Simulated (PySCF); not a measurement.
Exact simulation of a proton spin system

Molecule: Cu(py)F (SMILES [F][Cu]<-[n]1ccccc1).

Cartesian coordinates in Å; atom numbers follow the order of the lines, from 1:
```xyz
13

Cu    0.0169   -0.0244   -2.8068
N     0.0069   -0.0125   -0.9233
C     0.7895   -0.8534   -0.2264
C     0.8122   -0.8741    1.1620
C    -0.0050    0.0096    1.8623
C    -0.8168    0.8812    1.1408
C    -0.7821    0.8388   -0.2470
H     1.4155   -1.5297   -0.8123
H     1.4665   -1.5776    1.6800
H    -0.0092    0.0188    2.9543
H    -1.4754    1.5924    1.6423
H    -1.4032    1.5057   -0.8491
F     0.0147   -0.0269   -4.5547
```

Gas phase, relativity neglected, one conformer, one averaged value for each set of equivalent atoms. Coordinates at the PBE0-D3(BJ)/def2-SVP level; couplings computed with PBE/pcJ-1 (pcSseg-1 on Cu) (spin–dipole term only in couplings to heteroatoms); shieldings: GIAO B3LYP/pcSseg-1 (pcSseg-2 on Cu); PySCF 2.14.

Referencing at the same level of theory: TMS for $^{1}$H (σ = 31.38 ppm).

Shifts (ppm): H8/H12 8.69, H9/H11 7.32, H10 7.75, F13 -322.4.
Couplings (Hz): H8–H9, H11–H12: 5.9; H8–H10, H10–H12: 1.7; H8–H11, H9–H12: 0.7; H8–F13, H12–F13: 1.0; H9–H10, H10–H11: 8.0; H9–H11: 1.4; H9–F13, H11–F13: -0.3; H10–F13: -0.4.

The 6-spin Hamiltonian (Zeeman plus full scalar coupling among like nuclei) was diagonalised exactly; lines are Lorentzian, 0.4 Hz wide, and the maxima above 3 % are listed with the tallest set to 100.

Q: Give the $^{1}$H peak list of this spin system at 60 MHz.

A: 
```tsv
Hz	ppm	height
527.0	8.783	14
526.1	8.769	47
525.1	8.752	47
524.5	8.741	72
523.5	8.725	95
522.6	8.711	48
521.3	8.688	32
520.3	8.672	36
519.7	8.662	54
518.6	8.644	100
517.9	8.631	85
516.9	8.615	53
476.0	7.933	7
475.6	7.927	7
474.2	7.903	14
473.9	7.897	14
472.4	7.873	8
472.1	7.868	8
469.5	7.824	11
469.1	7.818	11
466.2	7.771	39
466.2	7.769	39
465.7	7.762	38
463.5	7.724	13
463.1	7.718	13
460.4	7.673	26
460.0	7.667	26
458.6	7.643	45
458.2	7.637	45
456.7	7.612	21
456.4	7.606	21
446.2	7.436	69
446.0	7.433	70
445.4	7.423	51
445.2	7.419	49
444.5	7.408	64
444.2	7.404	62
440.6	7.343	51
440.4	7.339	53
439.6	7.326	47
439.3	7.322	55
438.9	7.314	82
438.2	7.303	36
437.1	7.284	24
436.8	7.279	25
436.4	7.272	24
433.1	7.218	23
432.8	7.213	25
432.2	7.203	25
432.1	7.201	25
431.3	7.188	22
431.1	7.184	23
430.7	7.178	22
430.4	7.173	20
```

Q: And at 800 MHz?

A: 
Hz from δ = 0 (height): 6956.7 (70), 6955.7 (83), 6955.3 (72), 6955.0 (92), 6954.0 (96), 6952.7 (39), 6951.4 (40), 6950.1 (85), 6949.0 (86), 6948.4 (94), 6947.4 (78), 6210.0 (16), 6209.6 (16), 6208.2 (31), 6207.9 (31), 6206.6 (16), 6206.2 (16), 6201.9 (31), 6201.7 (31), 6200.2 (63), 6199.9 (64), 6198.5 (31), 6198.3 (30), 6194.0 (17), 6193.6 (18), 6192.3 (34), 6191.9 (34), 6190.6 (18), 6190.2 (17), 5863.2 (98), 5862.1 (50), 5861.9 (49), 5858.1 (49), 5857.8 (50), 5856.6 (100), 5855.2 (98), 5854.1 (48), 5853.9 (46), 5850.1 (45), 5849.9 (46), 5848.7 (94)

Q: Among coupled protons with different shifts, which pair is furthest from first order, and how does the field change that?

A: H9 and H10: Δν/J is about 3.2 at 60 MHz (strongly coupled) and 43.0 at 800 MHz (close to first order). J in Hz doesn't depend on the field, while Δν in Hz grows in proportion to it. The system also holds chemically equivalent protons that couple differently to a partner (AA′BB′ or AA′XX′ type), and that part stays second order at any field.

Wall time of the runs with 13 atoms in the input: B3LYP/pcSseg-1 Cu:pcSseg-2 NMR shielding, 65 s; PBE/pcJ-1 Cu:pcSseg-1 indirect spin-spin coupling, 1.9 min. They ran on one thread of Intel Xeon at 2.7 GHz. The times give a sense of scale, and aren't a controlled comparison. The hosts were shared with other jobs.
